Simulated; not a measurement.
# Molecular dynamics of GaH3OSi

Input file:

```yaml
crystal:
  periodic: [false, false, false]
  atoms:
    - { symbol: O, position_ang: [0.311563, -1.087803, -0.11278] }
    - { symbol: Si, position_ang: [-0.68463, 0.530363, -0.94447] }
    - { symbol: Ga, position_ang: [0.100453, 0.192282, 1.195508] }
    - { symbol: H, position_ang: [-0.844589, -1.01246, -0.969218] }
    - { symbol: H, position_ang: [0.347986, 1.264995, -1.768698] }
    - { symbol: H, position_ang: [0.811315, 0.048622, 2.553457] }
magnetization:
  spin_polarized: true
basis:
  gaussian: { orbitals: def2-SVP }
hamiltonian:
  xc: r2scan
md:
  timestep: 0.5
  n_steps: 200
  ensemble: nve
  temperature: 100.0
  initial_velocities: maxwell_boltzmann
  seed: 7328
```

Run as:

```bash
$ dft run input.yaml --threads 2 --pin off --max-ram 3072MiB --backend cpu --events-out ev --progress --plain --runs-dir out
```

It starts at the highest image of a converged band. Of that band: Neighbouring images differ by up to 1.3 eV, so the band resolves the path poorly. A vibrational analysis at the climbing image gives one clearly imaginary mode, 1493i cm⁻¹: a first-order saddle point.

Output, in part (one step line in 3, the closing report, with atoms numbered from 0):

```
md step     0: t =     0.00 fs  T =   100.0 K  F+E_penalty+E_count = -62335.96275130 eV  E_kin = 0.051704 eV  conserved = -62335.91104730 eV  (49 SCF iters)
md step     3: t =     1.50 fs  T =    82.6 K  F+E_penalty+E_count = -62335.95367470 eV  E_kin = 0.042723 eV  conserved = -62335.91095203 eV  (40 SCF iters)
md step     6: t =     3.00 fs  T =    53.3 K  F+E_penalty+E_count = -62335.93833121 eV  E_kin = 0.027557 eV  conserved = -62335.91077412 eV  (40 SCF iters)
md step     9: t =     4.50 fs  T =    56.7 K  F+E_penalty+E_count = -62335.94000903 eV  E_kin = 0.029318 eV  conserved = -62335.91069143 eV  (39 SCF iters)
md step    12: t =     6.00 fs  T =   115.7 K  F+E_penalty+E_count = -62335.97050368 eV  E_kin = 0.059798 eV  conserved = -62335.91070609 eV  (38 SCF iters)
md step    15: t =     7.50 fs  T =   231.9 K  F+E_penalty+E_count = -62336.03047884 eV  E_kin = 0.119895 eV  conserved = -62335.91058392 eV  (38 SCF iters)
md step    18: t =     9.00 fs  T =   446.3 K  F+E_penalty+E_count = -62336.14086099 eV  E_kin = 0.230760 eV  conserved = -62335.91010091 eV  (37 SCF iters)
md step    21: t =    10.50 fs  T =   882.6 K  F+E_penalty+E_count = -62336.36676100 eV  E_kin = 0.456364 eV  conserved = -62335.91039668 eV  (37 SCF iters)
md step    24: t =    12.00 fs  T =  1392.2 K  F+E_penalty+E_count = -62336.63687668 eV  E_kin = 0.719826 eV  conserved = -62335.91705065 eV  (39 SCF iters)
md step    27: t =    13.50 fs  T =  1202.1 K  F+E_penalty+E_count = -62336.52659499 eV  E_kin = 0.621560 eV  conserved = -62335.90503549 eV  (36 SCF iters)
md step    30: t =    15.00 fs  T =  2283.4 K  F+E_penalty+E_count = -62337.10203939 eV  E_kin = 1.180621 eV  conserved = -62335.92141812 eV  (36 SCF iters)
md step    33: t =    16.50 fs  T =  2435.7 K  F+E_penalty+E_count = -62337.17463738 eV  E_kin = 1.259330 eV  conserved = -62335.91530778 eV  (36 SCF iters)
md step    36: t =    18.00 fs  T =  1850.1 K  F+E_penalty+E_count = -62336.86605817 eV  E_kin = 0.956556 eV  conserved = -62335.90950171 eV  (37 SCF iters)
md step    39: t =    19.50 fs  T =  2059.0 K  F+E_penalty+E_count = -62336.97431803 eV  E_kin = 1.064587 eV  conserved = -62335.90973071 eV  (36 SCF iters)
md step    42: t =    21.00 fs  T =  3026.0 K  F+E_penalty+E_count = -62337.47972476 eV  E_kin = 1.564568 eV  conserved = -62335.91515670 eV  (36 SCF iters)
md step    45: t =    22.50 fs  T =  3343.3 K  F+E_penalty+E_count = -62337.64702883 eV  E_kin = 1.728604 eV  conserved = -62335.91842482 eV  (36 SCF iters)
md step    48: t =    24.00 fs  T =  2951.2 K  F+E_penalty+E_count = -62337.43385754 eV  E_kin = 1.525884 eV  conserved = -62335.90797314 eV  (37 SCF iters)
md step    51: t =    25.50 fs  T =  3006.1 K  F+E_penalty+E_count = -62337.47258681 eV  E_kin = 1.554287 eV  conserved = -62335.91829990 eV  (36 SCF iters)
md step    54: t =    27.00 fs  T =  2006.1 K  F+E_penalty+E_count = -62336.94757537 eV  E_kin = 1.037239 eV  conserved = -62335.91033608 eV  (36 SCF iters)
md step    57: t =    28.50 fs  T =  1465.6 K  F+E_penalty+E_count = -62336.66650897 eV  E_kin = 0.757791 eV  conserved = -62335.90871758 eV  (36 SCF iters)
md step    60: t =    30.00 fs  T =  1880.7 K  F+E_penalty+E_count = -62336.88506807 eV  E_kin = 0.972379 eV  conserved = -62335.91268872 eV  (36 SCF iters)
md step    63: t =    31.50 fs  T =  2081.3 K  F+E_penalty+E_count = -62336.99816804 eV  E_kin = 1.076106 eV  conserved = -62335.92206190 eV  (37 SCF iters)
md step    66: t =    33.00 fs  T =  1211.7 K  F+E_penalty+E_count = -62336.52838145 eV  E_kin = 0.626488 eV  conserved = -62335.90189358 eV  (37 SCF iters)
md step    69: t =    34.50 fs  T =  1757.2 K  F+E_penalty+E_count = -62336.82974458 eV  E_kin = 0.908541 eV  conserved = -62335.92120349 eV  (35 SCF iters)
md step    72: t =    36.00 fs  T =  1099.4 K  F+E_penalty+E_count = -62336.47943104 eV  E_kin = 0.568439 eV  conserved = -62335.91099216 eV  (37 SCF iters)
md step    75: t =    37.50 fs  T =   609.9 K  F+E_penalty+E_count = -62336.22375158 eV  E_kin = 0.315340 eV  conserved = -62335.90841168 eV  (35 SCF iters)
md step    78: t =    39.00 fs  T =  1110.9 K  F+E_penalty+E_count = -62336.48524821 eV  E_kin = 0.574392 eV  conserved = -62335.91085630 eV  (37 SCF iters)
md step    81: t =    40.50 fs  T =  1859.4 K  F+E_penalty+E_count = -62336.88077515 eV  E_kin = 0.961366 eV  conserved = -62335.91940913 eV  (38 SCF iters)
md step    84: t =    42.00 fs  T =  1561.9 K  F+E_penalty+E_count = -62336.71177968 eV  E_kin = 0.807546 eV  conserved = -62335.90423347 eV  (37 SCF iters)
md step    87: t =    43.50 fs  T =  2316.9 K  F+E_penalty+E_count = -62337.11800759 eV  E_kin = 1.197929 eV  conserved = -62335.92007903 eV  (37 SCF iters)
md step    90: t =    45.00 fs  T =  2208.1 K  F+E_penalty+E_count = -62337.05551414 eV  E_kin = 1.141677 eV  conserved = -62335.91383748 eV  (36 SCF iters)
md step    93: t =    46.50 fs  T =  1663.8 K  F+E_penalty+E_count = -62336.76976167 eV  E_kin = 0.860258 eV  conserved = -62335.90950360 eV  (37 SCF iters)
md step    96: t =    48.00 fs  T =  1883.3 K  F+E_penalty+E_count = -62336.88351234 eV  E_kin = 0.973762 eV  conserved = -62335.90975051 eV  (37 SCF iters)
md step    99: t =    49.50 fs  T =  2785.0 K  F+E_penalty+E_count = -62337.35504421 eV  E_kin = 1.439940 eV  conserved = -62335.91510432 eV  (37 SCF iters)
md step   102: t =    51.00 fs  T =  3013.1 K  F+E_penalty+E_count = -62337.47590963 eV  E_kin = 1.557880 eV  conserved = -62335.91802967 eV  (36 SCF iters)
md step   105: t =    52.50 fs  T =  2650.1 K  F+E_penalty+E_count = -62337.27797643 eV  E_kin = 1.370196 eV  conserved = -62335.90778040 eV  (37 SCF iters)
md step   108: t =    54.00 fs  T =  2890.7 K  F+E_penalty+E_count = -62337.41296256 eV  E_kin = 1.494607 eV  conserved = -62335.91835548 eV  (36 SCF iters)
md step   111: t =    55.50 fs  T =  2081.1 K  F+E_penalty+E_count = -62336.98676557 eV  E_kin = 1.075999 eV  conserved = -62335.91076643 eV  (36 SCF iters)
md step   114: t =    57.00 fs  T =  1601.7 K  F+E_penalty+E_count = -62336.73710086 eV  E_kin = 0.828161 eV  conserved = -62335.90894021 eV  (35 SCF iters)
md step   117: t =    58.50 fs  T =  2028.1 K  F+E_penalty+E_count = -62336.95968122 eV  E_kin = 1.048600 eV  conserved = -62335.91108148 eV  (36 SCF iters)
md step   120: t =    60.00 fs  T =  2681.9 K  F+E_penalty+E_count = -62337.30582017 eV  E_kin = 1.386632 eV  conserved = -62335.91918784 eV  (37 SCF iters)
md step   123: t =    61.50 fs  T =  2279.6 K  F+E_penalty+E_count = -62337.08351955 eV  E_kin = 1.178623 eV  conserved = -62335.90489618 eV  (36 SCF iters)
md step   126: t =    63.00 fs  T =  2727.5 K  F+E_penalty+E_count = -62337.33036516 eV  E_kin = 1.410234 eV  conserved = -62335.92013146 eV  (36 SCF iters)
md step   129: t =    64.50 fs  T =  2263.8 K  F+E_penalty+E_count = -62337.08418716 eV  E_kin = 1.170498 eV  conserved = -62335.91368913 eV  (36 SCF iters)
md step   132: t =    66.00 fs  T =  1439.6 K  F+E_penalty+E_count = -62336.65353918 eV  E_kin = 0.744316 eV  conserved = -62335.90922280 eV  (36 SCF iters)
md step   135: t =    67.50 fs  T =  1506.1 K  F+E_penalty+E_count = -62336.68806679 eV  E_kin = 0.778713 eV  conserved = -62335.90935419 eV  (36 SCF iters)
md step   138: t =    69.00 fs  T =  2405.6 K  F+E_penalty+E_count = -62337.15869427 eV  E_kin = 1.243811 eV  conserved = -62335.91488361 eV  (37 SCF iters)
md step   141: t =    70.50 fs  T =  2716.1 K  F+E_penalty+E_count = -62337.32159394 eV  E_kin = 1.404315 eV  conserved = -62335.91727854 eV  (37 SCF iters)
md step   144: t =    72.00 fs  T =  2613.5 K  F+E_penalty+E_count = -62337.26011092 eV  E_kin = 1.351270 eV  conserved = -62335.90884077 eV  (33 SCF iters)
md step   147: t =    73.50 fs  T =  2971.4 K  F+E_penalty+E_count = -62337.45472152 eV  E_kin = 1.536320 eV  conserved = -62335.91840107 eV  (36 SCF iters)
md step   150: t =    75.00 fs  T =  2236.2 K  F+E_penalty+E_count = -62337.06669977 eV  E_kin = 1.156212 eV  conserved = -62335.91048778 eV  (36 SCF iters)
md step   153: t =    76.50 fs  T =  1983.9 K  F+E_penalty+E_count = -62336.93517115 eV  E_kin = 1.025735 eV  conserved = -62335.90943608 eV  (37 SCF iters)
md step   156: t =    78.00 fs  T =  2601.5 K  F+E_penalty+E_count = -62337.25734576 eV  E_kin = 1.345056 eV  conserved = -62335.91228978 eV  (35 SCF iters)
md step   159: t =    79.50 fs  T =  3217.4 K  F+E_penalty+E_count = -62337.58459644 eV  E_kin = 1.663543 eV  conserved = -62335.92105314 eV  (37 SCF iters)
md step   162: t =    81.00 fs  T =  2373.3 K  F+E_penalty+E_count = -62337.13377988 eV  E_kin = 1.227100 eV  conserved = -62335.90668005 eV  (36 SCF iters)
md step   165: t =    82.50 fs  T =  2266.4 K  F+E_penalty+E_count = -62337.08927412 eV  E_kin = 1.171825 eV  conserved = -62335.91744914 eV  (37 SCF iters)
md step   168: t =    84.00 fs  T =  1797.1 K  F+E_penalty+E_count = -62336.84183675 eV  E_kin = 0.929151 eV  conserved = -62335.91268591 eV  (37 SCF iters)
md step   171: t =    85.50 fs  T =  1109.1 K  F+E_penalty+E_count = -62336.48251926 eV  E_kin = 0.573436 eV  conserved = -62335.90908357 eV  (37 SCF iters)
md step   174: t =    87.00 fs  T =  1159.2 K  F+E_penalty+E_count = -62336.50916287 eV  E_kin = 0.599357 eV  conserved = -62335.90980608 eV  (37 SCF iters)
md step   177: t =    88.50 fs  T =  1719.8 K  F+E_penalty+E_count = -62336.80486632 eV  E_kin = 0.889229 eV  conserved = -62335.91563753 eV  (37 SCF iters)
md step   180: t =    90.00 fs  T =  1582.5 K  F+E_penalty+E_count = -62336.72999064 eV  E_kin = 0.818211 eV  conserved = -62335.91177959 eV  (39 SCF iters)
md step   183: t =    91.50 fs  T =  1871.4 K  F+E_penalty+E_count = -62336.88152593 eV  E_kin = 0.967566 eV  conserved = -62335.91395946 eV  (37 SCF iters)
md step   186: t =    93.00 fs  T =  2196.6 K  F+E_penalty+E_count = -62337.05307814 eV  E_kin = 1.135739 eV  conserved = -62335.91733891 eV  (37 SCF iters)
md step   189: t =    94.50 fs  T =  1483.2 K  F+E_penalty+E_count = -62336.67729882 eV  E_kin = 0.766885 eV  conserved = -62335.91041381 eV  (37 SCF iters)
md step   192: t =    96.00 fs  T =  1256.9 K  F+E_penalty+E_count = -62336.55915090 eV  E_kin = 0.649867 eV  conserved = -62335.90928352 eV  (38 SCF iters)
md step   195: t =    97.50 fs  T =  1884.1 K  F+E_penalty+E_count = -62336.88644647 eV  E_kin = 0.974163 eV  conserved = -62335.91228311 eV  (39 SCF iters)
md step   198: t =    99.00 fs  T =  2476.0 K  F+E_penalty+E_count = -62337.19968182 eV  E_kin = 1.280191 eV  conserved = -62335.91949071 eV  (38 SCF iters)
md step   200: t =   100.00 fs  T =  2175.2 K  F+E_penalty+E_count = -62337.03424274 eV  E_kin = 1.124653 eV  conserved = -62335.90958996 eV  (46 SCF iters)
Total energy: -62337.03425538 eV, -2290.8437553257 hartree
Atom 0 at     0.238668    -1.222849    -0.516637 Å, force     2.289664     6.670579     0.528580 eV/Å
Atom 1 at    -0.688942     0.500069    -1.083419 Å, force     0.407246    -1.847235     1.453323 eV/Å
Atom 2 at     0.113548     0.263097     1.330710 Å, force    -0.834748    -1.344441    -0.751199 eV/Å
Atom 3 at    -0.220723    -1.975656    -0.664256 Å, force    -2.862677    -3.910441    -0.709068 eV/Å
Atom 4 at     0.512731     1.393908    -0.892617 Å, force     0.794301    -0.085739    -0.490951 eV/Å
Atom 5 at     0.394022    -1.027795     2.301967 Å, force     0.206214     0.517277    -0.030685 eV/Å
Dipole moment:    -0.009407    -0.023934     0.168606 e Å
```

All steps were run. The conserved energy stayed within 2 meV per atom of its start (net change 0.24 meV per atom), so the integration is sound. The kinetic energy rose, since the run started high on the potential surface and went downhill. A run of 0.1 ps of so small a system gives no equilibrium averages. The orbitals were unrestricted but ended closed-shell.

Between its relaxed ends the band would form O1–H4 and break Si2–H4. These pairs go: O1–H4 1.44 → 0.89 Å, Si2–H4 1.55 → 2.55 Å. In the last frame they stand as after the step (other bonds may differ from the relaxed reactants and products). Also parted: O1–Ga3 1.84 → 2.37 Å. It ends as one piece, GaH3OSi. Pairs count as bonded within 1.25 times the sum of covalent radii (0.12 Å more for H–H).

Last frame:

```xyz
6
Properties=species:S:1:pos:R:3
O 0.239 -1.223 -0.517
Si -0.689 0.500 -1.083
Ga 0.114 0.263 1.331
H -0.221 -1.976 -0.664
H 0.513 1.394 -0.893
H 0.394 -1.028 2.302
```

Run time: 24 min on 2 threads of Arm Neoverse N1, on a shared host, peak memory 0.21 GiB.
